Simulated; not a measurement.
The structure below was handed to an optimiser as a first guess. TiF2Cl2, start shape: square pyramidal with the centre at the apex.

```xyz
5

Ti    -0.0857    -0.0857     0.8507
Cl     2.4089    -0.0857    -0.3126
Cl    -0.0857     2.4089    -0.3126
F     -2.1518    -0.0857    -0.1128
F     -0.0857    -2.1518    -0.1128
```
Charge 0, spin multiplicity 1.

Question: Where does a relaxation with PBE/def2-TZVP, restricted take it?

Answer: After 9 energy evaluations the energy has fallen by 133.6 kcal/mol and the intended bonds are there, in a shape that is square planar, trans Cl/F, Cl/F. The end point (C2v): first-order saddle, 163i cm⁻¹. The lowest imaginary mode moves mainly F4, F5. The symmetry of the start probably held the run here.
Pushed off the saddle, the structure relaxes by a further 53.4 kcal/mol and now the bonds are those of the previous point, in a shape that is tetrahedral (now against before: Cl–Ti 2.19 against 2.25 Å; sorted bond angles differing by up to 69°). The end point (C2v): minimum.

Final geometry:
Bond lengths (Å): Ti1–Cl2 2.188, Ti1–Cl3 2.188, Ti1–F4 1.755, Ti1–F5 1.755; angles (°): Cl2–Ti1–Cl3 109.8, Cl2–Ti1–F4 109.5, Cl2–Ti1–F5 109.5, Cl3–Ti1–F4 109.5, Cl3–Ti1–F5 109.5, F4–Ti1–F5 109.2.

Bonds are judged by distance (1.2 times the sum of covalent radii, 1.32 for bridging hydrogen, 1.5 where pieces are held stiffly; atoms across a flat four-ring of two O, N, S or halogen bridges, and doubly bridged s-block atoms, are not joined).
